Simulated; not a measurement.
H3AlCl3N, charge -1, doublet, at the geometry of the source list (a state made from the parent by changing its charge; the spin is typed, not shown lowest) (a gas-phase anion, which may not be bound at this level), atoms displaced at random by about 0.02 Å a coordinate. Base run: HF/STO-3G.

The program was given this input:
Input:
```yaml
crystal:
  periodic: [false, false, false]
  atoms:
    - {symbol: Al, position_ang: [-0.03768807, 0.74978098, 0.74962595]}
    - {symbol: Cl, position_ang: [1.94787146, 1.16299101, 0.96314073]}
    - {symbol: Cl, position_ang: [-0.92013049, -0.44209280, 2.26362595]}
    - {symbol: Cl, position_ang: [-1.28292291, 2.11829185, -0.08483724]}
    - {symbol: N, position_ang: [0.03707251, -0.73353684, -0.75039015]}
    - {symbol: H, position_ang: [-0.63407089, -0.46686128, -1.51374351]}
    - {symbol: H, position_ang: [-0.13303858, -1.63405530, -0.42447096]}
    - {symbol: H, position_ang: [0.98813881, -0.74823940, -1.23840984]}
basis:
  gaussian:
    orbitals: STO-3G
hamiltonian:
  xc: hf
total_charge: -1
magnetization: {spin_polarized: true, initial_magnetization: 1}
relax: {}
```

The base run was repeated with changes; each row names its change, and settings that it needs were set with it.

| change | ΔE vs base (kJ/mol) | optimiser steps | core-seconds (rough) |
|---|---|---|---|
| base | 0.00 | 17 | 30 |
| relax = f_tol: 0.0005 | 0.00 | 19 | 40 |
| relax = f_tol: 0.002 | 0.00 | 19 | 30 |
| relax = f_tol: 0.05 | 0.09 | 13 | 30 |
| relax = escape_saddle: false | 0.00 | 17 | 30 |
| relax = f_tol: 0.1 | 0.15 | 13 | 30 |
| relax = max_displacement: 0.02 | 0.00 | 73 | 100 |

A gas-phase anion may not be bound at this level; its values then depend on the basis.
